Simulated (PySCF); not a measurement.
## Dipole moment and polarisability of Cu(CO)(OtBu)

Compound: Cu(CO)(OtBu), C5H9CuO2 (singlet state).
Structure used (PBE0-D3(BJ)/def2-SVP), in Å, numbered top down from 1:
```xyz
17
C5H9CuO2 angstrom
Cu     1.005    0.991    1.978
C      1.234    1.197    3.739
O      1.341    1.301    4.862
O      0.788    0.820    0.237
C     -0.027   -0.014   -0.522
C     -1.488    0.147   -0.092
C      0.132    0.399   -1.987
C      0.411   -1.470   -0.340
H     -2.177   -0.456   -0.704
H     -1.604   -0.162    0.961
H     -1.782    1.205   -0.170
H     -0.159    1.454   -2.107
H     -0.482   -0.217   -2.663
H      1.188    0.307   -2.283
H      0.292   -1.766    0.716
H      1.475   -1.572   -0.603
H     -0.174   -2.167   -0.961
```

Level: wB97X-D/def2-SVPD (PySCF), static field, nuclei fixed, core orbitals frozen in the response. The polarisability tensor in these axes (au):

```
x    79.58   1.31   9.74
y     1.31  79.25   9.12
z     9.74   9.12 122.62
```

Problem. Diagonalise the tensor; give its mean and Δα, where Δα² is half the sum of the squared differences of the eigenvalues.

Solution. Principal values 76.83, 78.11 and 126.51 au; mean 93.82 au = 13.90 Å³ = 15.47 × 10⁻⁴⁰ C²·m²/J; Δα = 49.05 au (52 % of the mean).

Problem. What is the dipole moment, and where does it point?

Solution. (0.24, 0.16, 3.38) D, 3.40 D in size, pointing from the negative to the positive side. Measured along this direction, the outermost atoms are H13 at the negative end and O3 at the positive end.

Problem. What would n − 1 = 2πNα be for an ideal gas of these molecules at 400 K and 1 atm, electronic part alone?

Solution. N = p/kT = 1.8347 × 10¹⁹ cm⁻³, so n − 1 = 2π × N × 13.90 × 10⁻²⁴ cm³ = 1603 × 10⁻⁶ at long wavelengths.

Problem. Estimate the molar refractivity from the static electronic polarisability.

Solution. Lorentz–Lorenz: R = (4π/3)N_A α = 2.5225 cm³/(mol·Å³) × 13.90 Å³ = 35.1 cm³/mol, in the limit of long wavelengths.

Problem. In TDDFT the mean static polarisability is Σ f/ω² over all singlet excitations (ω in hartree). How much of it do the 15 lowest give? Their energies (eV) and oscillator strengths: 3.54, 0.0002; 3.72, 0.0104; 3.77, 0.0074; 4.21, 0.0994; 4.77, 0.0111; 5.09, 0.1883; 5.15, 0.0001; 5.15, 0.0007; 5.37, 0.0029; 5.37, 0.0056; 5.70, 0.0007; 5.80, 0.0084; 5.82, 0.0004; 5.87, 0.0362; 6.13, 0.0253.

Solution. They add up to 12.57 au, 13.4 % of the 93.82 au; the largest single term is 5.38 au, from the state at 5.09 eV. Terms in order: 0.01, 0.56, 0.38, 4.16, 0.36, 5.38, 0.00, 0.02, 0.08, 0.14, 0.02, 0.19, 0.01, 0.78, 0.50 au. Higher excitations give the rest. The strengths listed sum to 0.397.

Geometry: PBE0-D3(BJ)/def2-SVP; no solvent, vibrations or thermal averaging.

Run time: the TDDFT wB97X-D/def2-SVPD run behind this (17 atoms in its input) needed 2.4 min of wall time on one thread of Arm Neoverse V1, with a peak memory of 1.3 GiB. The host was shared, so the time is rough.
